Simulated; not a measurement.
Ga IV, configuration [Ar] 3d10 (the NIST ground configuration). Calculated with a radial shooting solver on a logarithmic mesh with Libxc functionals: scalar-relativistic Kohn-Sham, exchange-only B88, spin-polarised, spherical densities, point nucleus.

X-ray form factor f0, the Fourier transform of the density (f0(0) = 28):

sin(theta)/lambda (1/angstrom),f0 (electrons)
0.05,27.769
0.1,27.100
0.15,26.054
0.2,24.722
0.25,23.199
0.3,21.580
0.4,18.343
0.5,15.423
0.6,12.993
0.8,9.617
1,7.723
1.25,6.443
1.5,5.619
2,4.245

The run behind this took 0.18 s of wall time on one thread (processor not recorded).
